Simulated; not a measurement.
Coulomb parameter of the 6d shell of the hassium ion Hs2+ in the model configuration [Rn] 5f14 6d5 7s1, as a second difference U = [E(n + 0.25) + E(n - 0.25) - 2 E(n)] / (0.25)^2 with all orbitals relaxed. "Bare": the charge of the atom changes with n. "Screened": the 7s shell takes up the change at fixed total charge, which measures U(6d,6d) + U(7s,7s) - 2 U(6d,7s). Calculated with a radial shooting solver on a logarithmic mesh with Libxc functionals: Dirac Kohn-Sham, BLYP, spin-unpolarised, spherical densities, finite nucleus; open shells are shared between the two j in proportion to 2j + 1; Fermi nuclear charge, rms radius 5.97 fm (estimated from 0.836 A^(1/3) + 0.57 fm).

[
 {"case": "start", "configuration": "[Rn] 5f14 6d5 7s1", "E - E(n) (eV)": "0.000"},
 {"case": "bare +0.25", "configuration": "[Rn] 5f14 6d5.25 7s1", "E - E(n) (eV)": "-5.403"},
 {"case": "bare -0.25", "configuration": "[Rn] 5f14 6d4.75 7s1", "E - E(n) (eV)": "6.058"},
 {"case": "screened +0.25", "configuration": "[Rn] 5f14 6d5.25 7s0.75", "E - E(n) (eV)": "0.223"},
 {"case": "screened -0.25", "configuration": "[Rn] 5f14 6d4.75 7s1.25", "E - E(n) (eV)": "-0.194"}
]

U(bare) = 10.483 eV, U(screened by 7s) = 0.474 eV.

Cost: 5 timed runs behind this took 0.39 to 0.41 s of wall time each (median 0.4 s), on one thread (processor not recorded).
